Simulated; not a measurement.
Values are calculated unless marked as measured or tabulated.
Problem. The table gives one normalised radial function P(r) = r R(r) of Sg104+ in [He] (r in bohr). Code: a radial shooting solver on a logarithmic mesh with Libxc functionals. Model: scalar-relativistic Kohn-Sham, PBE, spin-polarised, spherical densities, finite nucleus; Fermi nuclear charge, rms radius 5.97 fm (estimated from 0.836 A^(1/3) + 0.57 fm).

| r | P |
|---|---|
| 0.000973 | 4.4205 |
| 0.001217 | 4.9783 |
| 0.001511 | 5.5462 |
| 0.001875 | 6.1310 |
| 0.002327 | 6.7134 |
| 0.002888 | 7.2658 |
| 0.003585 | 7.7513 |
| 0.004449 | 8.1236 |
| 0.005566 | 8.3321 |
| 0.006908 | 8.3033 |
| 0.008573 | 7.9975 |
| 0.01064 | 7.3845 |
| 0.01321 | 6.4703 |
| 0.01639 | 5.3126 |
| 0.02034 | 4.0240 |
| 0.02545 | 2.7133 |
| 0.03158 | 1.6338 |
| 0.0392 | 0.8421 |

Which n and l does it have? It may be an empty orbital.

Solution. n = 1, l = 0: the number of nodes gives n - l - 1 = 0, the rise at small r (about r^(l+1), flatter next to the nucleus through relativity) gives l, and the extent must fit the shell. The curve is that of 1s. 1s: eigenvalue -182956 eV, 0 radial nodes, <r> = 0.0108 bohr, 90 % of the charge inside 0.0204 bohr.

The run behind this took 0.08 s of wall time on one thread (processor not recorded).
